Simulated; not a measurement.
Reactions of C2H6BNOS (`CB(O)C(=N)S`).

Isolated molecules relaxed with PBE0-D4/def2-TZVP; ΔE leaves out vibrations. CBS: MP2 limit from def2 TZ/QZ plus the TZ coupled-cluster correction, frozen cores. This one scheme is used for every species, atoms too. For atomizations the MP2-based limit and the directly extrapolated one differ by several kJ/mol either way, and by 10 to 25 for some Ge, Se and Sn compounds, so smaller differences from it don't rank the levels. Open shells (•) are unrestricted, without spin–orbit coupling. Spin–orbit coupling would lower the free atoms: a little for B, C, O, S. Elements past krypton have def2 core potentials. Bonds to I are less sure, by a few kJ/mol each and by 10 to 20 or more in all where they break to atoms, as the def2 sets lack core-valence functions. Each species was taken in one conformer, which may not be the lowest.

Q: Order these by ΔE at CCSD(T)/CBS, lowest first. (An estimate is asked.)
A. `CB(O)C(=N)S` + ethanol → `CB(C)O` + `N=C(S)CO`
B. `CB(O)C(=N)S` + `CB(O)O` → `CB(O)B(O)O` + `CC(=N)S`
C. `CB(O)C(=N)S` + CH₃NH₂ → `CNB(C)O` + `N=CS`
D. `CB(O)C(=N)S` + `BCS` → `BCB(C)O` + `N=C(S)S`
E. `CB(O)C(=N)S` + `BC` → `BCB(C)O` + `N=CS`
F. `CB(O)C(=N)S` → B• + 2 C• + 6 H• + N• + O• + S•
G. `CB(O)C(=N)S` + `F[SiH2]I` → `CB(O)[SiH2]I` + `N=C(F)S`

A: C (-24.0 kcal/mol), D (-7.3 kcal/mol), A (-4.5 kcal/mol), E (-2.2 kcal/mol), B (+14.3 kcal/mol), G (+50.5 kcal/mol), F (+1132.6 kcal/mol).

Largest T1 diagnostic: 0.014, for `N=C(S)S`.

Wall times of runs on species here (5 to 13 atoms): PBE0-D4/def2-TZVP relaxation (17 runs), 4.4 s to 1.8 min each; PBE0-D4/def2-TZVP vibrational analysis (13 runs), 22 s to 3.3 min each. They ran on 2 to 4 threads of various AMD EPYC, Arm Neoverse and Intel Xeon processors (where recorded). Some hosts were shared with other jobs. The program was a development build.
